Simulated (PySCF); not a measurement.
Dipole polarisabilities along the alkali metals

Calculated with PySCF 2.14 for the ground configurations, without spin-orbit coupling: coupled response for Hartree-Fock and DFT. Mean α in bohr³, C₆ of like pairs in atomic units.

```json
{"species": "Li [He] 2s1 (aug-cc-pCVTZ-DK with one added diffuse shell each of s, p, d, f type, spin-free X2C)", "α UHF": "169.9", "α PBE": "141.9", "α PBE0": "146.6", "α recommended (Schwerdtfeger and Nagle)": "164.1", "C₆ UHF": "1478", "C₆ PBE": "1127", "C₆ PBE0": "1183"}
{"species": "K [Ar] 4s1 (aug-cc-pwCVTZ-X2C with one added diffuse shell each of s, p, d, f type, spin-free X2C)", "α UHF": "408.2", "α PBE": "322.0", "α PBE0": "346.7", "α recommended (Schwerdtfeger and Nagle)": "289.7 ± 0.3", "C₆ UHF": "6431", "C₆ PBE": "4521", "C₆ PBE0": "5045"}
{"species": "Rb [Kr] 5s1 (aug-cc-pwCVTZ-X2C with one added diffuse shell each of s, p, d, f type, spin-free X2C)", "α UHF": "481.8", "α PBE": "362.5", "α PBE0": "395.8", "α recommended (Schwerdtfeger and Nagle)": "319.8 ± 0.3", "C₆ UHF": "8513", "C₆ PBE": "5623", "C₆ PBE0": "6389"}
{"species": "Cs [Xe] 6s1 (aug-cc-pwCVTZ-X2C with one added diffuse shell each of s, p, d, f type, spin-free X2C)", "α UHF": "661.9", "α PBE": "471.0", "α PBE0": "523.7", "α recommended (Schwerdtfeger and Nagle)": "400.9 ± 0.7", "C₆ UHF": "14030", "C₆ PBE": "8606", "C₆ PBE0": "10020"}
{"species": "Fr [Rn] 7s1 (aug-cc-pwCVTZ-X2C with one added diffuse shell each of s, p, d, f type, spin-free X2C)", "α UHF": "529.5", "α PBE": "n/a", "α PBE0": "n/a", "α recommended (Schwerdtfeger and Nagle)": "317.8 ± 2.4", "C₆ UHF": "10640", "C₆ PBE": "n/a", "C₆ PBE0": "n/a"}
```

Hartree-Fock lacks correlation. All values carry a basis error.
